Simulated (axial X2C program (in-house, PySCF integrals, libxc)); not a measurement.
**Ts: configurations by level of theory**

Computed with an axial X2C code built on PySCF integrals, basis dyall-cv3z (cores contracted in-house), spin-free (one-electron X2C) and two-component (2c, atomic mean-field Coulomb and Gaunt terms). Energies in eV from the lowest row of each column (rows without correlated energies are left out; n/a marks j-coupled starts, which PBE0 does not hold); electrons by l are Mulliken totals of the Hartree–Fock solution, and PBE0 can relax to another configuration under the same block occupation. Coupled cluster uses truncated natural virtuals with an MP2 remainder. Frozen shells in the correlated columns: 6 s, 5 p, 3 d, 2 f.

Spin-free determinants:

```tsv
electrons by l	M_S, M_L	HF	MP2	CCSD(T)	PBE0
s14 p35 d40 f28	1/2, 0	0.00	0.01	0.00	0.00
s14 p35 d40 f28	1/2, 1	0.09	0.00	0.00	0.02
```

Two-component determinants:

```tsv
electrons by l	2M_J	HF	MP2	CCSD(T)	PBE0
s14 p35 d40 f28	1	0.00	0.01	0.00	0.04
s14 p35 d40 f28	3	0.03	0.00	0.00	0.00
```

Spin-free rows of one term, and 2c rows of one J level, should be degenerate; broken spherical symmetry, the missing current term of PBE0 and determinants that mix terms or J levels spread them. The search is wide but not exhaustive and can miss a configuration; gaps between s and d configurations can be off by some tenths of an eV with this basis and core.

The run took 110 s on 1 thread of Intel(R) Xeon(R) Processor @ 2.30GHz, on a shared host.
